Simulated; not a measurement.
Reactions of `BN(B)CC`.

Computed with an electronic-structure code on PBE0-D4/def2-TZVP structures; ΔE is electronic, products minus reactants. CCSD(T)/CBS is the MP2 limit (def2-TZVPP, def2-QZVPP) plus CCSD(T) − MP2 in def2-TZVPP, frozen cores. This one scheme is used for every species. Functionals use def2-TZVPP. Each species was taken in one conformer, which may not be the lowest.

| reaction | CCSD(T)/CBS(def2) (kJ/mol) |
| --- | --- |
| `BN(B)CC` + `SBS` → `BSBS` + `BNCC` | 22 |
| `BN(B)CC` + `N[SiH2]F` → `BN[SiH2]F` + `BNCC` | ? |
| `BN(B)CC` + `CO[Si]O` → `CO[Si]OC` + `BN(B)C` | 80 |
| `BN(B)CC` + `C=C(N)O` → `BOC(=C)N` + `BNCC` | -25 |
| `BN(B)CC` + `N=CF` → `BN=CF` + `BNCC` | -9 |

(1) Fill in the missing values. (Best estimate.)

Largest T1 diagnostic: 0.015, for `BSBS`.

Answers

(1) Computed: `BN(B)CC` + `N[SiH2]F` → `BN[SiH2]F` + `BNCC`: -31.0 kJ/mol.

Wall-clock times of runs on species here: CCSD(T)/def2-QZVPP single point (2 runs), 36 s to 5.7 min each. They ran on 2 threads of AMD EPYC 7R13 or Arm Neoverse V2, plus one NVIDIA H100 GPU for one of the runs. Shared hosts and GPUs; development build.
